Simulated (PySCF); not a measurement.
**Pu²⁺: ionisation energy**

Pu²⁺ [Rn] 5f6 (7F) → Pu³⁺ [Rn] 5f5 (high-spin determinant), as a difference of total energies. Calculation: PySCF 2.14, in cc-pVDZ-X2C; scalar relativity by spin-free X2C-1e. Correlated levels: valence: [Xe] 4f14 5d10 frozen. The calculations carry no spin-orbit coupling.

```json
{"method": "UHF", "ionisation energy (eV)": "19.616"}
{"method": "MP2 (valence)", "ionisation energy (eV)": "21.446"}
{"method": "SCS-MP2 (valence)", "ionisation energy (eV)": "20.770"}
{"method": "CCSD (valence)", "ionisation energy (eV)": "21.099"}
{"method": "CCSD(T) (valence)", "ionisation energy (eV)": "21.182"}
```

Problem. How much does correlation contribute at CCSD(T) (valence)?

Solution. 21.182 − (19.616) = 1.566 eV, measured against UHF.

A first-order spin-orbit estimate (lowest level to lowest level, LS coupling) adds -0.393 eV.

Errors of the correlated levels include the incompleteness of this basis and the frozen core.

One determinant can mix LS terms or lose the atom's symmetry, so its energy needn't be that of a pure term.

For comparison: 21.1 ± 0.4 eV (semi-empirical (NIST evaluation); NIST Atomic Spectra Database, ionization energies).
